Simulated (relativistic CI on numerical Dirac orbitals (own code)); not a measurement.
# Inner-shell lines of Zr34+

Method of calculation: Dirac-Coulomb-Breit CI, separate exchange-only KLI orbitals for each configuration, a model potential for QED, unscaled Slater integrals (own radial code, finite nucleus).

CI space: 1s²2s²2p², 1s2s²2p³, 1s2s²2p²3p, 1s2s2p³3p, 1s²2s2p³, 1s2s2p⁴. Levels of other configurations are missing.

The table holds the strongest lines. The upper levels have an inner-shell vacancy. Auger decay, open to those above the ionisation limit, is not computed, and radiative decays to configurations outside the model are missing too. Absolute energies can be off by a few tenths of a per cent, so close lines can change order. LS names give the leading component, which can be well under half, for lower levels too. Brackets number the levels in order of energy.

```csv
E (eV),Upper,Lower,A (s⁻¹),gA (s⁻¹)
15928.1,1s2s2p⁴ ⁵P3 [24],1s²2s2p³ ³D°2 [8],3.96e+14,2.77e+15
15930.5,1s2s2p⁴ ³D3 [33],1s²2s2p³ ³P°2 [14],6.24e+14,4.37e+15
15947.0,1s2s²2p³ ³D°3 [19],1s²2s²2p² ³P2 [4],7.99e+14,5.59e+15
15958.0,1s2s2p⁴ ¹D2 [39],1s²2s2p³ ¹P°1 [15],6.77e+14,3.38e+15
15963.4,1s2s²2p³ ³D°1 [17],1s²2s²2p² ¹D2 [3],9.74e+14,2.92e+15
15973.7,1s2s²2p³ ¹D°2 [21],1s²2s²2p² ³P2 [4],6.27e+14,3.14e+15
15992.6,1s2s2p⁴ ³P2 [30],1s²2s2p³ ³D°3 [9],1.16e+15,5.81e+15
15996.8,1s2s2p⁴ ¹D2 [39],1s²2s2p³ ³P°2 [14],5.57e+14,2.79e+15
16012.5,1s2s2p⁴ ⁵P3 [24],1s²2s2p³ ⁵S°2 [5],9.38e+14,6.56e+15
16014.8,1s2s2p⁴ ³P2 [30],1s²2s2p³ ³D°2 [8],7.74e+14,3.87e+15
16026.0,1s2s2p⁴ ³P2 [35],1s²2s2p³ ³S°1 [13],7.42e+14,3.71e+15
16029.1,1s2s2p⁴ ³P1 [34],1s²2s2p³ ³P°0 [10],1.00e+15,3.01e+15
16029.8,1s2s2p⁴ ³S1 [40],1s²2s2p³ ¹P°1 [15],9.94e+14,2.98e+15
16035.1,1s2s²2p³ ³D°2 [18],1s²2s²2p² ³P1 [2],6.92e+14,3.46e+15
16038.4,1s2s²2p³ ³D°3 [19],1s²2s²2p² ¹D2 [3],6.13e+14,4.29e+15
16044.1,1s2s2p⁴ ³D1 [29],1s²2s2p³ ³D°1 [7],3.02e+15,9.05e+15
16044.2,1s2s2p⁴ ³D3 [33],1s²2s2p³ ³D°3 [9],1.60e+15,1.12e+16
16048.4,1s2s2p⁴ ³P1 [36],1s²2s2p³ ¹D°2 [12],2.28e+15,6.83e+15
16048.5,1s2s2p⁴ ³D2 [32],1s²2s2p³ ³D°2 [8],1.41e+15,7.07e+15
16050.8,1s2s²2p³ ¹P°1 [28],1s²2s²2p² ¹S0 [6],1.13e+15,3.38e+15
16052.4,1s2s2p⁴ ⁵P2 [26],1s²2s2p³ ⁵S°2 [5],1.83e+15,9.13e+15
16056.0,1s2s²2p³ ³D°1 [17],1s²2s²2p² ³P0 [1],1.85e+15,5.56e+15
16056.8,1s2s2p⁴ ³P1 [38],1s²2s2p³ ³S°1 [13],1.53e+15,4.59e+15
16058.2,1s2s2p⁴ ³P0 [37],1s²2s2p³ ³P°1 [11],3.12e+15,3.12e+15
16061.7,1s2s²2p³ ³P°2 [25],1s²2s²2p² ³P2 [4],1.79e+15,8.96e+15
16062.6,1s2s²2p³ ³S°1 [20],1s²2s²2p² ³P1 [2],2.44e+15,7.31e+15
16064.2,1s2s2p⁴ ⁵P1 [27],1s²2s2p³ ⁵S°2 [5],1.39e+15,4.16e+15
16065.1,1s2s²2p³ ¹D°2 [21],1s²2s²2p² ¹D2 [3],2.46e+15,1.23e+16
16068.4,1s2s2p⁴ ¹D2 [39],1s²2s2p³ ¹D°2 [12],7.89e+14,3.94e+15
16068.6,1s2s2p⁴ ³S1 [40],1s²2s2p³ ³P°2 [14],2.42e+15,7.27e+15
16073.1,1s2s²2p³ ³P°1 [23],1s²2s²2p² ¹D2 [3],1.41e+15,4.23e+15
16075.6,1s2s2p⁴ ³P1 [34],1s²2s2p³ ³D°2 [8],1.78e+15,5.35e+15
16075.8,1s2s2p⁴ ³P2 [35],1s²2s2p³ ³D°3 [9],1.68e+15,8.42e+15
16082.5,1s2s²2p³ ¹P°1 [28],1s²2s²2p² ³P2 [4],2.43e+15,7.28e+15
18651.2,1s2s²2p²3p ³P°2 [92],1s²2s²2p² ³P2 [4],5.47e+14,2.73e+15
```

Timing: the run behind this took 0.33 s of wall time on one thread (processor not recorded).
